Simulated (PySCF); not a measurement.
Consider `CC[C@@H](F)[C@H](C)C#N` (C6H10FN). Non-hydrogen atoms are numbered in `[CH3:1][CH2:2][C@@H:3]([F:4])[C@H:5]([CH3:6])[C:7]#[N:8]`.

Level of theory: PBE0-D3(BJ)/ma-def2-SVP single points in PySCF, grid level 2; every species was optimised with PBE0-D3(BJ)/def2-SVP. Thermal corrections: GFN2-xTB frequencies, unscaled, ideal gas at 298.15 K and 1 bar, quasi-RRHO entropy. These were taken at the GFN2-xTB minima.

Task: Rank these of its positions by gas-phase deprotonation enthalpy, most acidic first.
A. C3 (methine carbon)
B. C1 (methyl carbon)

Result: A (1630 kJ/mol), B (1697 kJ/mol).

Task: For C3 (methine carbon), what are ΔE (electronic) and ΔG(298 K) of the loss of the proton?

Result: ΔE = 1665 and ΔG = 1596 kJ/mol, beside ΔH = 1630 kJ/mol. The product is `CC[C-](F)C(C)C#N`.

Task: Of those listed, which site of deprotonation is favoured in 1,4-dioxane (IEF-PCM), and by how much?

Result: C3 (methine carbon), by 52 kJ/mol over C1 (methyl carbon); the gas phase favours the same one.

Caveats: structures of the anions come from def2-SVP, which lacks diffuse functions; ma-def2-SVP is a small basis, whose errors can reach tens of kJ/mol; C2, C5, C6 are not listed: the run failed or kept an imaginary mode, or the ion rearranged or equalled another.

Cost: the PySCF run behind this (18 atoms in its input) took 8.8 min of wall time on one thread of Intel Xeon at 2.5 GHz, with a peak memory of 0.82 GiB. The host was shared with other jobs.
